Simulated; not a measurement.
All-electron atom: Np82+ in [Ne] 3s1 (the NIST ground configuration).

Calculated with a radial shooting solver on a logarithmic mesh with Libxc functionals: scalar-relativistic Kohn-Sham, LDA (Slater exchange, VWN5 correlation), spin-polarised, spherical densities, finite nucleus; open shells are filled with parallel spins first (spin-orbit coupling, left out, can overturn this in heavy ions); Fermi nuclear charge, rms radius 5.7436 fm.

Energy parts (eV):
total: -517033.94
kinetic: 646120.77
electron-nucleus: -1190143.39
Hartree: 31811.50
exchange-correlation: -4822.82

Orbitals (lengths in bohr, moments of r in powers of bohr):
| orbital | occ. | eigenvalue (eV) | <1/r> | <r> | <r^4> |
|---|---|---|---|---|---|
| 1s up | 1 | -127350.4 | 124.9 | 0.01344 | 1.846e-07 |
| 1s down | 1 | -127342.7 | 124.9 | 0.01344 | 1.846e-07 |
| 2s up | 1 | -30301.73 | 29.85 | 0.05575 | 0.00002373 |
| 2s down | 1 | -30294.57 | 29.85 | 0.05574 | 0.00002369 |
| 2p up | 3 | -26513.18 | 24.82 | 0.05182 | 0.00002122 |
| 2p down | 3 | -26506.45 | 24.82 | 0.05180 | 0.00002117 |
| 3s up | 1 | -12469.89 | 11.96 | 0.1348 | 0.0006328 |
| 3s down | 0 | -12428.74 | 11.97 | 0.1347 | 0.0006329 |

The highest occupied level is 3s up at -12469.9 eV. For comparison, the ionisation energy in NIST's Atomic Spectra Database is 12500 eV (theoretical). In exact Kohn-Sham theory the highest level is minus the ionisation energy; the functional's error, spin-orbit coupling or QED terms that a run lacks, the filling of open shells and the uncertainty of a tabulated value can all part the two. The electron density at the nucleus is 7.295e+06 e/bohr^3 (large components only). Spin moment in Bohr magnetons: 1. The density falls to 0.001 e/bohr^3 at r = 0.39 bohr.

The calculation behind this took 0.09 s of wall time on one thread (processor not recorded).
